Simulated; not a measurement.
Reactions of ClFH$_{4}$Si$_{2}$ (`F[SiH2][SiH2]Cl`).

Program: an electronic-structure code. Geometries: PBE0-D4/def2-TZVP. ΔE: electronic, gas phase. CBS: MP2 limit from def2 TZ/QZ plus the TZ coupled-cluster correction, frozen cores. This one scheme is used for every species. Functionals use def2-TZVPP. Elements past krypton have def2 core potentials. For Sn outer-core shells are correlated without core-valence functions, which leaves a few kJ/mol of doubt a bond. Each species was taken in one conformer, which may not be the lowest.

| reaction | CCSD(T)/CBS(def2) (eV) |
| --- | --- |
| `F[SiH2][SiH2]Cl` + acetic acid → `CC(=O)O[SiH2]Cl` + `F[SiH3]` | -1.04 |
| `F[SiH2][SiH2]Cl` + `C[SiH](N)Cl` → `C[SiH](Cl)N[SiH2]Cl` + `F[SiH3]` | ? |
| `F[SiH2][SiH2]Cl` + `[CH3][SnH2][F]` → `[CH3][SnH]([F])[SiH2]F` + `[SiH3]Cl` | ? |
| `F[SiH2][SiH2]Cl` + `C[SiH2]O` → `C[SiH2]O[SiH2]F` + `[SiH3]Cl` | -1.51 |
| `F[SiH2][SiH2]Cl` + `C=CNC` → `C=CN(C)[SiH2]Cl` + `F[SiH3]` | -0.90 |
| `F[SiH2][SiH2]Cl` + `N[Si](O)(O)F` → `O[Si](O)(F)N[SiH2]Cl` + `F[SiH3]` | -0.85 |
| `F[SiH2][SiH2]Cl` + `C#CNC` → `C#CN(C)[SiH2]F` + `[SiH3]Cl` | -0.88 |
| `F[SiH2][SiH2]Cl` + `[OH][SnH3]` → `[OH][SnH2][SiH2]Cl` + `F[SiH3]` | ? |
| `F[SiH2][SiH2]Cl` + `O[SiH2]F` → `F[SiH2]O[SiH2]F` + `[SiH3]Cl` | -1.45 |
| `F[SiH2][SiH2]Cl` + silanol → `O[SiH2][SiH2][SiH2]F` + HCl | 0.89 |

(1) Fill in the missing values. (Best estimate.)

Largest T1 diagnostic: 0.015, for `CC(=O)O`.

Results:

(1) Computed: `F[SiH2][SiH2]Cl` + `C[SiH](N)Cl` → `C[SiH](Cl)N[SiH2]Cl` + `F[SiH3]`: -0.85 eV; `F[SiH2][SiH2]Cl` + `[CH3][SnH2][F]` → `[CH3][SnH]([F])[SiH2]F` + `[SiH3]Cl`: -0.27 eV; `F[SiH2][SiH2]Cl` + `[OH][SnH3]` → `[OH][SnH2][SiH2]Cl` + `F[SiH3]`: -0.35 eV.

Wall times of runs on species here (2 to 14 atoms): PBE0-D4/def2-TZVPP single point (24 runs), 0.2 to 9 s each on 2 to 4 threads, plus one NVIDIA H100 GPU for 2 of the runs; PBE0-D4/def2-TZVP vibrational analysis (17 runs), 1.5 s to 4.7 min each on 2 to 4 threads, plus one NVIDIA H100 GPU for 2 of the runs. They ran on various AMD EPYC, Arm Neoverse and Intel Xeon processors (where recorded). Some hosts and some GPUs were shared with other jobs. The program was a development build.
